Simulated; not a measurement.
`O=C=[N][GeH3]` + `OC#C[SiH3]` → `[SiH3]C#C[O][GeH3]` + `N=C=O`  (ligand exchange at a Ge–N bond)

Computed with an electronic-structure code on PBE0-D4/def2-TZVP structures; ΔE is electronic, products minus reactants. CCSD(T)/CBS adds triple-zeta CCSD(T) − MP2 to the extrapolated MP2 energy (def2 sets, frozen cores). This one scheme is used for every species. DFT in def2-TZVPP. B3LYP here is the variant with VWN-RPA as its local correlation; programs differ in this. For Ge outer-core shells are correlated without core-valence functions, which leaves a few kJ/mol of doubt a bond. Scalar relativity is left out up to krypton. Each species was taken in one conformer, which may not be the lowest.

```csv
level,ΔE (kJ/mol)
PBE-D4,-6.4
ωB97X-V,-1.1
PBE0,0.5
B3LYP,-3.6
MP2/def2-TZVPP,-0.9
SCS-MP2/def2-TZVPP,-0.4
HF/def2-QZVPP,6.3
HF/CBS(def2),6.2
```

(1) What does CCSD(T)/CBS give? (Estimate.)

Largest T1 diagnostic among the species: 0.018.

## Answers

(1) The program gave: -0.5 kJ/mol. The listed levels differ from it by -5.9, -0.6, 1.0, -3.1, -0.4, 0.1, 6.8, 6.7 kJ/mol.

In def2-TZVPP, CCSD(T) changes the Hartree–Fock value by −7.4 kJ/mol (the triples alone add −2.3 kJ/mol) and MP2 changes it by −7.7 kJ/mol. From PBE to PBE0 (25 % exact exchange), in def2-TZVPP and without D4, ΔE moves by +5.4 kJ/mol.

CCSD(T)/CBS has its own doubt, a few kJ/mol and more with outer-core shells, so smaller differences from it don't rank the levels.

Wall times of runs on species here (4 to 11 atoms): PBE-D4/def2-TZVPP single point (4 runs), 1.2 to 3 s each; PBE0-D4/def2-TZVP vibrational analysis (3 runs), 16 to 85 s each. They ran on 2 to 4 threads of AMD EPYC 7R13 or Arm Neoverse V1 (where recorded). Some hosts were shared, and the program was a development build.
